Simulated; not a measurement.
Born–Oppenheimer molecular dynamics of C₂H₉MgNO (14 atoms, charge 0, multiplicity 1). It starts from a rough guess of a transition structure, not a stationary point.

Theory: UKS B3LYP/6-31G.

- ensemble: NVE (velocity Verlet)
- time step: 0.5 fs
- steps asked: 145
- starting velocities drawn for: 300 K
- seed: 222299

First frame:

```xyz
14
Properties=species:S:1:pos:R:3
Mg -0.120 -1.049 0.821
O 0.428 1.155 -0.006
C 1.552 1.967 -0.118
C -2.002 -1.535 1.595
H 0.430 0.276 -0.937
N 0.353 -0.885 -1.603
H 1.622 2.630 0.750
H 2.481 1.379 -0.180
H 1.482 2.590 -1.022
H -2.395 -0.676 2.132
H -2.022 -2.405 2.241
H -2.619 -1.722 0.720
H 1.213 -0.975 -2.131
H -0.404 -0.751 -2.263
```

Task: How far do the bonds stretch over the last three quarters of this one trajectory? (Pairs bonded in most of those frames.)

Result: 
```tsv
bond	mean (Å)	spread (Å)	shortest	longest
Mg1–O2	1.886	0.142	1.69	2.23
Mg1–C4	2.098	0.117	1.91	2.25
Mg1–N6	2.198	0.161	1.96	2.50
O2–C3	1.418	0.049	1.35	1.53
C3–H7	1.105	0.033	1.05	1.15
C3–H8	1.107	0.019	1.08	1.14
C3–H9	1.111	0.035	1.06	1.17
C4–H10	1.102	0.020	1.07	1.14
C4–H11	1.102	0.015	1.07	1.13
C4–H12	1.102	0.012	1.08	1.13
H5–N6	1.061	0.076	0.93	1.25
N6–H13	1.024	0.024	0.97	1.08
N6–H14	1.024	0.024	0.98	1.07
```

Pairs bonded in part of these frames only: Mg1–H5 36 %.

Mean temperature of the second half: 991 K. The conserved energy stayed within 0.27 meV per atom of its start (net change -0.23 meV per atom), so the integration is sound. The kinetic energy rose, since the run started high on the potential surface and went downhill. A run of 0.072 ps of so small a system gives no equilibrium averages. The orbitals were unrestricted but ended closed-shell. Limits of this set-up: no polarisation functions.

The run took 17 min on 1 thread of Arm Neoverse V1, with other jobs on the host, peak memory 0.21 GiB.
